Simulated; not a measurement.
Start from `C/C=C(\O)Br` and change one atom or group to get `B/C(O)=C/C`.

PBE0-D4/def2-TZVP geometries, multiplicity 1. Each molecule was computed in one conformer, which needn't be the lowest.

Scalar relativity is left out up to krypton. Spin–orbit coupling is left out; it splits and shifts lone-pair levels of the heavy atoms by tenths of an eV.

```
                                          property  `C/C=C(\O)Br`
size of the dipole moment (ωB97M-V/def2-TZVPP) / D           0.60
    size of the dipole moment (PBE/def2-TZVPP) / D           0.68
              HOMO–LUMO gap (PBE0/def2-TZVPP) / eV           6.57
                 LUMO energy (PBE/def2-TZVPP) / eV          -1.07
               HOMO energy (B3LYP/def2-TZVPP) / eV          -6.40
           HOMO–LUMO gap (ωB97M-V/def2-TZVPP) / eV          10.77
```

Q: Give the same properties after the change, and the shifts. (Estimate.)

A: The calculation gave: 
```tsv
property	`B/C(O)=C/C`	shift
size of the dipole moment (ωB97M-V/def2-TZVPP) / D	0.27	-0.33
size of the dipole moment (PBE/def2-TZVPP) / D	0.61	-0.07
HOMO–LUMO gap (PBE0/def2-TZVPP) / eV	4.93	-1.64
LUMO energy (PBE/def2-TZVPP) / eV	-2.79	-1.72
HOMO energy (B3LYP/def2-TZVPP) / eV	-6.61	-0.21
HOMO–LUMO gap (ωB97M-V/def2-TZVPP) / eV	9.04	-1.73
```

With PBE0 the HOMO falls by 0.21 eV and the LUMO falls by 1.84 eV, so the gap narrows by about 1.63 eV. PBE moves the HOMO by -0.27 eV and ωB97M-V by -0.18 eV. Dipoles are sizes alone; their direction can turn.

B3LYP here is the variant with VWN-RPA as its local correlation; programs differ in this.

Positive LUMOs are unbound, so they and the gaps depend on the basis.

Wall times of runs on species here (10 to 12 atoms): PBE0-D4/def2-TZVPP single point (2 runs), 2.7 to 3 s each; wB97M-V/def2-TZVPP single point (2 runs), 11 to 12 s each; PBE0-D4/def2-TZVP relaxation (2 runs), 30 to 96 s each. They ran on 4 threads of Arm Neoverse V1 or Arm Neoverse V2. The hosts were shared with other jobs. The program was a development build.
